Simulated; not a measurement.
HCl3HfO, triplet, at a GFN2-xTB geometry (such geometries of metal compounds can be far from the true shape) (the multiplicity is a formal guess) (core potentials on Hf); HF/def2-SVP.

Starting point, a job that works:

The program was given this input:
Input:
```yaml
crystal:
  periodic: [false, false, false]
  atoms:
    - {symbol: Hf, position_ang: [-0.25391723, 0.02380365, -0.00703782]}
    - {symbol: Cl, position_ang: [2.05370461, -0.28485160, -0.14568113]}
    - {symbol: Cl, position_ang: [0.78412019, 0.82168926, 1.98619609]}
    - {symbol: Cl, position_ang: [-0.68139523, -0.85758220, -2.04098144]}
    - {symbol: O, position_ang: [-1.96315385, 0.43822037, 0.50337864]}
    - {symbol: H, position_ang: [-2.67203119, 0.23303130, -0.11237606]}
basis:
  gaussian:
    orbitals: def2-SVP
hamiltonian:
  xc: hf
magnetization: {spin_polarized: true, initial_magnetization: 2}
```

It converges to -1501.04839 Eh.

Edit:
```diff
 magnetization: {spin_polarized: true, initial_magnetization: 2}
+accuracy: tight
```

Q: What happens when this is run?

A: accuracy has a value that isn't offered. The program stops before any SCF cycle: `Error: YAML parse error: error: line 16 column 1: unknown variant 'tight', expected one of low, medium, high`.

Edit:
```diff
 magnetization: {spin_polarized: true, initial_magnetization: 2}
+scf:
+  occupations: {method: fixed}
```

Q: Predict the outcome of the edited job.

A: A plane-wave key was typed in a Gaussian-basis run. The program stops before any SCF cycle: `Error: invalid value for 'basis.gaussian': such a run doesn't read scf.occupations; remove what it names`.

Edit:
```diff
 crystal:
-  periodic: [false, false, false]
   atoms:
```

Q: Predict the outcome of the edited job.

A: periodic was left out. The program stops before any SCF cycle: `Error: YAML parse error: error: line 2 column 3: crystal: missing field 'lattice' (a structure is typed as 'lattice' and 'atoms', a molecule's as 'atoms' in Å alone, or read from a run's directory, 'checkpoint')`.

Edit:
```diff
   xc: hf
-magnetization: {spin_polarized: true, initial_magnetization: 2}
```

Q: What does the program do after this edit?

A: Without the magnetization block the run ends without an error, but on the closed-shell singlet instead of the triplet asked for: -1501.11222 Eh against -1501.04839 Eh (-40.06 kcal/mol at this geometry). The singlet is the ground state of HfCl3(OH), a d0 Hf(IV) compound; the triplet is an excited state. Signs: <S^2> 0.00 in place of 2.02.
